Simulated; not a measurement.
Results of a calculation; reference values are marked as such.
Coulomb parameter of the 6d shell of neutral meitnerium in the model configuration [Rn] 5f14 6d5 7s2 7p2, as a second difference U = [E(n + 0.5) + E(n - 0.5) - 2 E(n)] / (0.5)^2 with all orbitals relaxed. "Bare": the charge of the atom changes with n. "Screened": the 7p shell takes up the change at fixed total charge, which measures U(6d,6d) + U(7p,7p) - 2 U(6d,7p). Code: a radial shooting solver on a logarithmic mesh with Libxc functionals. Model: Dirac Kohn-Sham, LDA (Slater exchange, Perdew-Wang correlation), spin-unpolarised, spherical densities, point nucleus; open shells are shared between the two j in proportion to 2j + 1.

| case | configuration | E - E(n) (eV) |
|---|---|---|
| start | [Rn] 5f14 6d5 7s2 7p2 | 0.000 |
| bare +0.5 | [Rn] 5f14 6d5.5 7s2 7p2 | -4.837 |
| bare -0.5 | [Rn] 5f14 6d4.5 7s2 7p2 | 6.975 |
| screened +0.5 | [Rn] 5f14 6d5.5 7s2 7p1.5 | -3.803 |
| screened -0.5 | [Rn] 5f14 6d4.5 7s2 7p2.5 | 4.236 |

U(bare) = 8.552 eV, U(screened by 7p) = 1.733 eV, against the Slater integral F0(6d,6d) = 12.990 eV with frozen orbitals. The step up makes a negative ion, whose loosely bound charge lowers the bare value.

Run times: 5 timed runs behind this took 0.31 to 0.33 s of wall time each (median 0.32 s), on one thread (processor not recorded).
